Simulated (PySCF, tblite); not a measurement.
Isomers of C4H11ClSi2, one GFN2-xTB conformer each. Single-point energies are computed at PBE0/pcSseg-1 (PySCF, gas phase, no added dispersion term), electronic only.

Question: Rank them by PBE0/pcSseg-1 energy, lowest first (kcal/mol).
A. `[SiH3:1][CH2:2][SiH2:3][CH2:4]/[CH:5]=[CH:6]\[Cl:7]` with Si1–C2–Si3–C4 73°, C2–Si3–C4–C5 67°, Si3–C4–C5–C6 -102°
B. `[CH2:1]=[CH:2][CH2:3][SiH2:4][SiH2:5][CH2:6][Cl:7]` with C1–C2–C3–Si4 104°, C2–C3–Si4–Si5 -64°, C3–Si4–Si5–C6 69°, Si4–Si5–C6–Cl7 51°
C. `[CH2:1]=[CH:2][CH2:3][CH2:4][SiH2:5][SiH2:6][Cl:7]` with C1–C2–C3–C4 -115°, C2–C3–C4–Si5 179°, C3–C4–Si5–Si6 -179°, C4–Si5–Si6–Cl7 -178°

Answer: C (0.0), A (21.7), B (27.9).

GFN2-xTB itself gives, in the same order: 0.0, 23.2, 35.8. Both levels put the same isomer lowest; measured from each level's own lowest isomer, the values differ by up to 7.9 kcal/mol (C=CC[SiH2][SiH2]CCl: 35.8 against 27.9).

Q: Which frontier levels, dipoles and rotational constants go with these structures?

A: 
```tsv
SMILES	HOMO (eV, PBE0/pcSseg-1)	LUMO (eV)	dipole (D)	A, B, C (MHz)
C=CCC[SiH2][SiH2]Cl	-7.55	-0.65	2.16	6488, 394.3, 383.3
[SiH3]C[SiH2]C/C=C\Cl	-7.05	-0.05	1.69	1605, 1009, 687.1
C=CC[SiH2][SiH2]CCl	-7.29	-0.17	1.74	1597, 984.8, 802.9
```

Q: What happens when harmonic zero-point energies from GFN2-xTB frequencies are added?

A: 
| SMILES | ZPE (kcal/mol) | electronic (kcal/mol) | with ZPE (kcal/mol) |
| --- | --- | --- | --- |
| C=CCC[SiH2][SiH2]Cl | 82.3 | 0.0 | 0.0 |
| [SiH3]C[SiH2]C/C=C\Cl | 79.8 | 21.7 | 19.2 |
| C=CC[SiH2][SiH2]CCl | 81.2 | 27.9 | 26.9 |

The zero-point energies span 2.5 kcal/mol. The order is unchanged.

Wall time of the runs with 18 atoms in the input, where recorded: PBE0/pcSseg-1 NMR shielding in PySCF (3 runs), 31 to 55 s each. They ran on one thread of Arm Neoverse N1 or Intel Xeon at 2.6 GHz (where recorded). Each time covers all that its run computed. Some hosts were shared, so the times are rough.
